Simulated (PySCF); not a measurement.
Here is a job for PySCF.
```python
from pyscf import gto, scf, dft

mol = gto.Mole()
mol.atom = '''
    C     0.01666932   -0.11091760    0.82667082
    C     0.00408853   -0.69905031   -0.53382474
    C    -0.02162935    0.58225352   -0.59208061
    H     0.93754951   -0.07354811    1.39599007
    H    -0.88439594   -0.10866141    1.42801722
    H    -0.04792456    1.54849588   -1.02860011
'''
mol.basis = '6-31g*'
mol.spin = 1
mol.verbose = 4
mol.build()

mf = dft.UKS(mol)
mf.xc = 'm06l'
mf.kernel()
```

Predict the dipole moment from M06L/6-31G* (PySCF).

1.47 D

Estimate the number of basis functions that M06L/6-31G* returns for this input.

48

What is the computed nuclear repulsion energy (M06L/6-31G*)?

57.5085 Eh

Give the total energy at the level M06L/6-31G*.

-115.9225 Eh

What is the computed <S^2> (M06L/6-31G*)?

0.762

Estimate the Mulliken (on the basis functions themselves) charges in atom order that M06L/6-31G* returns for this input.

C1 -0.36, C2 -0.05, C3 -0.17, H4 0.18, H5 0.18, H6 0.22

These values belong to the state on which the SCF converged, which isn't shown to be the lowest.
